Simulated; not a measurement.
Born–Oppenheimer molecular dynamics of C3H8F2OSi (15 atoms, charge 0, multiplicity 1). It goes on from the last frame of an earlier run, with new velocities.

The calculation used RKS B3LYP-D4/STO-3G.

| Item | Value |
| --- | --- |
| ensemble | NVT, Langevin thermostat |
| time step | 0.5 fs |
| steps asked | 250 |
| set temperature | 500 K |
| friction | 0.01 /fs |
| masses | H 10 u |
| seed | 254461 |

Frames 1 fs apart, positions in Å, forces in eV/Å.

Velocities at 80 fs (Å/ps):

```
C 0.17 0.92 0.76
C 1.48 6.64 2.86
C 6.14 -10.71 2.23
F 7.46 3.58 6.33
Si -7.04 -1.13 1.93
O 6.48 1.78 1.73
F -0.27 -4.94 -0.18
H 3.80 4.13 0.02
H 5.02 0.05 6.66
H -2.95 2.83 9.46
H 5.56 -1.17 3.93
H -1.07 -7.20 1.71
H -1.84 -9.43 5.80
H 10.16 -0.61 3.61
H -8.24 8.97 4.67
```

```xyz
15
Properties=species:S:1:pos:R:3:forces:R:3 time_fs=80 energy_less_start_eV=0.388 T=391
C -0.302 -1.592 0.124 -0.49 2.32 -2.86
C -0.250 -0.004 -0.113 -0.47 -1.09 -2.01
C 0.718 0.235 -1.360 -0.78 -0.84 -1.45
F -1.565 0.449 -0.521 0.55 0.24 0.89
Si 0.259 0.916 1.448 0.65 -0.32 1.29
O -1.090 1.867 1.761 -0.58 0.44 -0.04
F 1.622 1.823 1.357 -0.19 -0.09 -0.14
H -0.830 -2.098 -0.716 1.26 0.17 -0.18
H 0.724 -1.799 0.306 1.38 -1.48 -0.17
H -0.879 -1.878 0.927 -1.61 -0.43 3.22
H 0.655 1.266 -1.766 0.00 -0.11 0.47
H 0.392 -0.445 -2.220 0.44 0.79 1.17
H 1.774 0.002 -1.145 -0.10 0.04 0.24
H 0.420 -0.074 2.514 0.26 0.20 -0.11
H -1.690 1.528 0.998 -0.32 0.15 -0.31
15
Properties=species:S:1:pos:R:3:forces:R:3 time_fs=81 energy_less_start_eV=0.336 T=428
C -0.301 -1.590 0.123 -0.39 2.22 -2.15
C -0.248 0.002 -0.111 -0.31 -1.45 -2.01
C 0.724 0.224 -1.359 -1.13 -0.30 -1.47
F -1.558 0.452 -0.515 0.32 0.33 0.76
Si 0.252 0.915 1.451 1.11 -0.40 1.32
O -1.083 1.869 1.763 -0.94 0.55 -0.08
F 1.621 1.817 1.357 -0.27 -0.11 -0.14
H -0.826 -2.093 -0.716 1.18 0.10 -0.25
H 0.730 -1.800 0.314 1.03 -1.39 -0.25
H -0.883 -1.875 0.938 -1.31 -0.30 2.72
H 0.661 1.264 -1.761 0.06 -0.38 0.49
H 0.391 -0.452 -2.217 0.45 0.75 1.14
H 1.772 -0.007 -1.140 0.17 -0.04 0.27
H 0.431 -0.075 2.518 0.18 0.24 -0.16
H -1.698 1.537 1.003 -0.16 0.18 -0.19
15
Properties=species:S:1:pos:R:3:forces:R:3 time_fs=82 energy_less_start_eV=0.278 T=461
C -0.300 -1.587 0.121 -0.33 1.98 -1.22
C -0.246 0.007 -0.113 -0.11 -1.73 -1.89
C 0.729 0.213 -1.360 -1.42 0.29 -1.37
F -1.551 0.455 -0.508 0.06 0.43 0.60
Si 0.246 0.914 1.453 1.51 -0.48 1.28
O -1.078 1.871 1.764 -1.24 0.63 -0.11
F 1.620 1.811 1.357 -0.32 -0.11 -0.13
H -0.820 -2.088 -0.717 1.09 0.01 -0.34
H 0.738 -1.803 0.323 0.62 -1.26 -0.36
H -0.888 -1.872 0.950 -0.91 -0.11 2.04
H 0.667 1.263 -1.754 0.11 -0.64 0.48
H 0.391 -0.457 -2.214 0.44 0.66 1.01
H 1.769 -0.015 -1.134 0.42 -0.12 0.29
H 0.442 -0.075 2.521 0.11 0.25 -0.18
H -1.704 1.547 1.007 -0.02 0.20 -0.08
15
Properties=species:S:1:pos:R:3:forces:R:3 time_fs=83 energy_less_start_eV=0.228 T=504
C -0.299 -1.580 0.117 -0.23 1.62 -0.21
C -0.243 0.011 -0.116 0.05 -1.93 -1.71
C 0.731 0.202 -1.363 -1.49 0.88 -1.17
F -1.543 0.458 -0.501 -0.21 0.53 0.45
Si 0.239 0.912 1.456 1.89 -0.54 1.21
O -1.074 1.873 1.766 -1.54 0.70 -0.16
F 1.618 1.806 1.357 -0.37 -0.12 -0.13
H -0.812 -2.083 -0.718 0.97 -0.08 -0.44
H 0.747 -1.808 0.331 0.15 -1.10 -0.47
H -0.894 -1.869 0.964 -0.47 0.11 1.29
H 0.672 1.262 -1.746 0.14 -0.87 0.43
H 0.391 -0.462 -2.209 0.39 0.52 0.80
H 1.767 -0.023 -1.129 0.56 -0.19 0.29
H 0.453 -0.075 2.523 0.03 0.25 -0.20
H -1.711 1.557 1.009 0.13 0.22 0.03
15
Properties=species:S:1:pos:R:3:forces:R:3 time_fs=84 energy_less_start_eV=0.196 T=505
C -0.299 -1.572 0.114 0.02 1.16 0.80
C -0.240 0.014 -0.121 0.16 -2.01 -1.45
C 0.733 0.192 -1.366 -1.36 1.34 -0.92
F -1.537 0.461 -0.494 -0.45 0.61 0.30
Si 0.233 0.910 1.459 2.24 -0.59 1.09
O -1.070 1.875 1.766 -1.79 0.76 -0.20
F 1.616 1.802 1.356 -0.43 -0.13 -0.12
H -0.802 -2.076 -0.720 0.82 -0.18 -0.55
H 0.758 -1.813 0.339 -0.40 -0.90 -0.60
H -0.898 -1.865 0.981 -0.07 0.31 0.55
H 0.679 1.260 -1.737 0.15 -1.00 0.36
H 0.391 -0.467 -2.204 0.32 0.37 0.55
H 1.766 -0.032 -1.124 0.58 -0.23 0.26
H 0.465 -0.076 2.525 -0.04 0.25 -0.21
H -1.717 1.566 1.011 0.27 0.23 0.13
15
Properties=species:S:1:pos:R:3:forces:R:3 time_fs=85 energy_less_start_eV=0.184 T=497
C -0.299 -1.563 0.111 0.25 0.66 1.65
C -0.236 0.015 -0.127 0.25 -1.99 -1.10
C 0.733 0.183 -1.369 -1.09 1.63 -0.62
F -1.530 0.464 -0.487 -0.69 0.69 0.15
Si 0.229 0.908 1.461 2.50 -0.65 0.95
O -1.067 1.878 1.766 -2.00 0.79 -0.24
F 1.614 1.799 1.356 -0.47 -0.13 -0.10
H -0.792 -2.071 -0.723 0.69 -0.26 -0.58
H 0.768 -1.819 0.344 -0.90 -0.69 -0.71
H -0.903 -1.860 0.999 0.29 0.50 -0.14
H 0.686 1.254 -1.728 0.14 -1.01 0.25
H 0.393 -0.472 -2.198 0.22 0.21 0.27
H 1.766 -0.041 -1.120 0.52 -0.23 0.23
H 0.476 -0.076 2.526 -0.11 0.25 -0.21
H -1.723 1.575 1.012 0.41 0.23 0.22
15
Properties=species:S:1:pos:R:3:forces:R:3 time_fs=86 energy_less_start_eV=0.188 T=485
C -0.298 -1.554 0.111 0.39 0.08 2.24
C -0.232 0.013 -0.134 0.30 -1.78 -0.70
C 0.732 0.177 -1.373 -0.73 1.75 -0.21
F -1.525 0.468 -0.479 -0.86 0.72 0.02
Si 0.225 0.906 1.465 2.70 -0.71 0.75
O -1.064 1.881 1.766 -2.15 0.82 -0.26
F 1.612 1.796 1.355 -0.49 -0.12 -0.09
H -0.781 -2.065 -0.727 0.60 -0.29 -0.54
H 0.777 -1.826 0.348 -1.30 -0.50 -0.78
H -0.909 -1.856 1.016 0.59 0.67 -0.72
H 0.694 1.248 -1.718 0.11 -0.90 0.10
H 0.397 -0.476 -2.192 0.09 0.03 -0.06
H 1.765 -0.051 -1.116 0.41 -0.22 0.18
H 0.486 -0.075 2.529 -0.17 0.24 -0.20
H -1.728 1.585 1.013 0.51 0.22 0.27
15
Properties=species:S:1:pos:R:3:forces:R:3 time_fs=87 energy_less_start_eV=0.204 T=492
C -0.297 -1.545 0.112 0.44 -0.51 2.57
C -0.229 0.009 -0.143 0.34 -1.47 -0.23
C 0.732 0.171 -1.378 -0.33 1.76 0.24
F -1.521 0.473 -0.473 -0.98 0.71 -0.09
Si 0.221 0.904 1.468 2.85 -0.78 0.52
O -1.062 1.885 1.765 -2.21 0.86 -0.21
F 1.609 1.792 1.353 -0.50 -0.10 -0.09
H -0.770 -2.060 -0.731 0.54 -0.30 -0.42
H 0.784 -1.833 0.352 -1.59 -0.31 -0.82
H -0.912 -1.852 1.033 0.81 0.80 -1.19
H 0.702 1.240 -1.708 0.07 -0.69 -0.07
H 0.400 -0.480 -2.186 -0.03 -0.15 -0.41
H 1.766 -0.060 -1.112 0.26 -0.20 0.13
H 0.498 -0.073 2.531 -0.23 0.22 -0.19
H -1.731 1.595 1.015 0.55 0.18 0.26
15
Properties=species:S:1:pos:R:3:forces:R:3 time_fs=88 energy_less_start_eV=0.228 T=466
C -0.295 -1.536 0.116 0.41 -1.10 2.61
C -0.227 0.005 -0.152 0.39 -1.12 0.26
C 0.731 0.166 -1.382 0.08 1.76 0.68
F -1.517 0.478 -0.468 -1.08 0.69 -0.20
Si 0.218 0.902 1.471 2.91 -0.80 0.30
O -1.060 1.889 1.766 -2.17 0.86 -0.14
F 1.606 1.789 1.353 -0.48 -0.07 -0.08
H -0.758 -2.055 -0.735 0.52 -0.27 -0.23
H 0.789 -1.840 0.356 -1.76 -0.14 -0.82
H -0.915 -1.847 1.047 0.96 0.89 -1.51
H 0.711 1.232 -1.698 0.03 -0.50 -0.24
H 0.404 -0.484 -2.181 -0.15 -0.34 -0.76
H 1.767 -0.070 -1.109 0.08 -0.18 0.07
H 0.508 -0.072 2.532 -0.29 0.20 -0.17
H -1.732 1.608 1.017 0.55 0.13 0.21
15
Properties=species:S:1:pos:R:3:forces:R:3 time_fs=89 energy_less_start_eV=0.255 T=449
C -0.293 -1.527 0.123 0.33 -1.70 2.36
C -0.225 0.001 -0.160 0.38 -0.73 0.70
C 0.730 0.160 -1.386 0.52 1.75 1.12
F -1.515 0.484 -0.462 -1.09 0.62 -0.28
Si 0.215 0.900 1.474 2.91 -0.78 0.11
O -1.060 1.894 1.767 -2.08 0.83 -0.10
F 1.604 1.785 1.352 -0.46 -0.04 -0.07
H -0.744 -2.050 -0.741 0.53 -0.19 0.07
H 0.793 -1.847 0.359 -1.86 0.01 -0.78
H -0.916 -1.842 1.059 1.03 0.95 -1.70
H 0.721 1.225 -1.687 -0.02 -0.32 -0.38
H 0.407 -0.487 -2.177 -0.27 -0.52 -1.09
H 1.769 -0.079 -1.107 -0.12 -0.16 0.01
H 0.518 -0.072 2.533 -0.34 0.18 -0.14
H -1.733 1.620 1.019 0.54 0.09 0.17
15
Properties=species:S:1:pos:R:3:forces:R:3 time_fs=90 energy_less_start_eV=0.274 T=477
C -0.289 -1.521 0.134 0.18 -2.17 1.91
C -0.222 -0.005 -0.165 0.34 -0.31 1.05
C 0.728 0.156 -1.390 0.96 1.59 1.53
F -1.512 0.490 -0.455 -1.06 0.53 -0.34
Si 0.214 0.898 1.478 2.84 -0.70 -0.05
O -1.060 1.900 1.768 -1.91 0.77 -0.03
F 1.602 1.782 1.352 -0.43 -0.01 -0.07
H -0.729 -2.045 -0.747 0.54 -0.11 0.41
H 0.794 -1.855 0.361 -1.85 0.13 -0.69
H -0.916 -1.836 1.070 1.07 0.96 -1.80
H 0.730 1.219 -1.678 -0.06 -0.11 -0.52
H 0.410 -0.492 -2.174 -0.36 -0.63 -1.34
H 1.771 -0.088 -1.106 -0.36 -0.11 -0.06
H 0.527 -0.070 2.534 -0.38 0.15 -0.10
H -1.733 1.633 1.020 0.50 0.03 0.10
15
Properties=species:S:1:pos:R:3:forces:R:3 time_fs=91 energy_less_start_eV=0.284 T=465
C -0.285 -1.518 0.145 -0.02 -2.53 1.33
C -0.218 -0.011 -0.168 0.25 0.10 1.32
C 0.726 0.153 -1.393 1.36 1.30 1.81
F -1.509 0.498 -0.448 -0.98 0.40 -0.36
Si 0.213 0.896 1.481 2.70 -0.55 -0.18
O -1.063 1.906 1.769 -1.62 0.68 0.08
F 1.601 1.779 1.351 -0.41 0.02 -0.06
H -0.713 -2.040 -0.754 0.53 -0.03 0.77
H 0.792 -1.864 0.362 -1.74 0.22 -0.57
H -0.916 -1.830 1.079 1.06 0.93 -1.82
H 0.738 1.212 -1.669 -0.10 0.10 -0.64
H 0.414 -0.498 -2.173 -0.43 -0.66 -1.47
H 1.774 -0.098 -1.105 -0.59 -0.04 -0.12
H 0.535 -0.069 2.535 -0.41 0.11 -0.05
H -1.732 1.645 1.021 0.41 -0.04 -0.03
```

Of the whole run (125 fs, mean temperature of the second half 400 K): The mean temperature of the second half is 20 % below the set value. A run of 0.12 ps of so small a system gives no equilibrium averages. Limits of this set-up: minimal basis.

Time of the run: 17 min on 1 thread of Arm Neoverse V1 (shared host), peak memory 0.13 GiB.
